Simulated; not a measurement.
Species: Au+. Configuration: [Xe] 4f14 5d10.

Method: Dirac Kohn-Sham, PBE, spin-unpolarised, spherical densities, finite nucleus; Fermi nuclear charge, rms radius 5.4371 fm; computed with a radial shooting solver on a logarithmic mesh with Libxc functionals.

Energy parts (hartree):
part                       energy
total                 -19043.4497
kinetic                21862.4160
electron-nucleus      -47929.8430
Hartree                 7389.2103
exchange-correlation    -365.2330

Orbitals (lengths in bohr, moments of r in powers of bohr; <r^-3> diverges for s and p1/2):
| orbital | occ. | eigenvalue (hartree) | <r^-3> | <r> | <1/r> | <r^4> |
|---|---|---|---|---|---|---|
| 1s1/2 | 2 | -2962.660 | - | 0.01687 | 95.68 | 4.252e-07 |
| 2s1/2 | 2 | -522.5972 | - | 0.07047 | 23.52 | 0.00006192 |
| 2p1/2 | 2 | -501.3066 | - | 0.05798 | 23.49 | 0.00003677 |
| 2p3/2 | 4 | -433.8541 | 20510 | 0.06653 | 19.14 | 0.00005698 |
| 3s1/2 | 2 | -123.5711 | - | 0.1833 | 8.634 | 0.002252 |
| 3p1/2 | 2 | -113.9618 | - | 0.1736 | 8.549 | 0.001963 |
| 3p3/2 | 4 | -99.07740 | 4768 | 0.1893 | 7.416 | 0.002711 |
| 3d3/2 | 4 | -83.06619 | 832.6 | 0.1648 | 7.314 | 0.001799 |
| 3d5/2 | 6 | -79.86691 | 690.6 | 0.1696 | 7.055 | 0.001982 |
| 4s1/2 | 2 | -27.06107 | - | 0.4070 | 3.653 | 0.05064 |
| 4p1/2 | 2 | -22.95553 | - | 0.4094 | 3.544 | 0.05406 |
| 4p3/2 | 4 | -19.38638 | 1147 | 0.4434 | 3.151 | 0.07401 |
| 4d3/2 | 4 | -12.65578 | 179.5 | 0.4519 | 2.947 | 0.08868 |
| 4d5/2 | 6 | -11.99100 | 145.5 | 0.4631 | 2.857 | 0.09757 |
| 5s1/2 | 2 | -4.28219 | - | 0.9287 | 1.476 | 1.366 |
| 4f5/2 | 6 | -3.36166 | 30.26 | 0.4953 | 2.480 | 0.1825 |
| 4f7/2 | 8 | -3.22161 | 28.75 | 0.5023 | 2.445 | 0.1937 |
| 5p1/2 | 2 | -2.95246 | - | 1.005 | 1.348 | 1.972 |
| 5p3/2 | 4 | -2.34848 | 189.8 | 1.104 | 1.202 | 2.916 |
| 5d3/2 | 4 | -0.59898 | 16.19 | 1.536 | 0.8625 | 15.06 |
| 5d5/2 | 6 | -0.54137 | 12.50 | 1.606 | 0.8241 | 18.42 |

The highest occupied level is 5d5/2 at -14.732 eV. Summed over all electrons, <r^2> = 48.45 bohr^2, which gives a Langevin (diamagnetic) susceptibility term of -38.4 x 10^-6 cm^3/mol. The electron density at the nucleus is 2.143e+06 e/bohr^3. For comparison, the ionisation energy in NIST's Atomic Spectra Database is 20.20 eV (measured). In exact Kohn-Sham theory the highest level is minus the ionisation energy, but local and semilocal functionals leave it too shallow, through self-interaction and a potential that decays too fast; potentials with the right tail come closer.

Cost: the run behind this took 0.16 s of wall time on one thread (processor not recorded).
